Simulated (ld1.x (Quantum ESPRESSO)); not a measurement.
Mg PAW: all-electron and pseudo phase curves

| Quantity | Value |
| --- | --- |
| Element | Mg |
| Generator | ld1.x (Quantum ESPRESSO) 7.5 |
| Type | PAW |
| Functional | LDA (PZ) |
| Relativity | non-relativistic |
| Frozen core | [He] |
| Valence charge | 10 |
| Reference configuration | 2s2 2p6 3s1.5 3p0.5 |
| Partial waves | 2s (bound): rcut 1.00, rcutus 1.05 bohr; 3s (bound): rcut 1.00, rcutus 1.05 bohr; 2p (bound): rcut 1.35, rcutus 1.45 bohr; 3p (bound): rcut 1.35, rcutus 1.45 bohr; 3d channel at 0.45 Ry: rcut 1.05, rcutus 1.45 bohr; 3d channel at 2.1 Ry: rcut 1.05, rcutus 1.45 bohr |
| Local potential | all-electron potential smoothed inside 0.80 bohr (lloc = -2) |
| Core correction | a·sin(br)/r model core, default radius (ld1.x builds one for every PAW set, though the input has nlcc=.false.) |
| Augmentation charge | PSQ, inside the norm-conserving radii |

The phase is arctan(r·u′/u) with u = r·R(r), unwrapped; energies in Ry, scanned from -8 to 5 Ry. A pole is an energy at which the radial function vanishes at the test radius. The pseudo phase is shifted by a multiple of π to meet the all-electron one at the reference energy, and phase errors are pseudo minus all-electron; the curves can meet again beyond the range given. Levels narrower than the energy grid can be missing from the lists of poles.

| channel | radius (bohr) | reference energy (Ry) | poles, all-electron | poles, pseudo | unbroken range about the reference energy with phases within 0.05 rad | phase error 1 Ry above the reference energy (rad) |
| --- | --- | --- | --- | --- | --- | --- |
| s | 1.60 | -0.39 | -5.62 | -5.62 | the whole range | +0.000 |
| p | 1.60 | -0.13 | -3.19 | -3.19 | below 2.2 | -0.002 |
| d | 1.60 | 0.45 | none | none | the whole range | +0.000 |

The ghost test of this file was not conclusive. Its overlap operator is not positive definite in a basis up to 400 Ry (lowest eigenvalue s -0.88), so the file is unfit for use: the generalised eigenproblem breaks down once the basis is large enough, and its test numbers describe a broken file.

Phases in the s channel:

| E (Ry) | all-electron | pseudo |
| --- | --- | --- |
| -8.00 | 1.284 | 1.284 |
| -7.52 | 1.255 | 1.255 |
| -7.04 | 1.202 | 1.202 |
| -6.56 | 1.060 | 1.060 |
| -6.08 | -0.361 | -0.361 |
| -5.60 | -1.580 | -1.580 |
| -5.12 | -1.714 | -1.714 |
| -4.64 | -1.770 | -1.770 |
| -4.16 | -1.807 | -1.807 |
| -3.68 | -1.838 | -1.838 |
| -3.20 | -1.867 | -1.867 |
| -2.72 | -1.898 | -1.898 |
| -2.24 | -1.933 | -1.932 |
| -1.76 | -1.973 | -1.973 |
| -1.28 | -2.022 | -2.022 |
| -0.80 | -2.084 | -2.084 |
| -0.32 | -2.168 | -2.168 |
| 0.16 | -2.284 | -2.284 |
| 0.64 | -2.452 | -2.452 |
| 1.12 | -2.702 | -2.702 |
| 1.60 | -3.054 | -3.053 |
| 2.08 | -3.460 | -3.458 |
| 2.56 | -3.810 | -3.807 |
| 3.04 | -4.058 | -4.055 |
| 3.52 | -4.225 | -4.222 |
| 4.00 | -4.340 | -4.337 |
| 4.48 | -4.422 | -4.420 |
| 4.96 | -4.484 | -4.481 |

Time and hardware: the run behind this needed 2.5 s of wall time on one thread (processor not recorded).
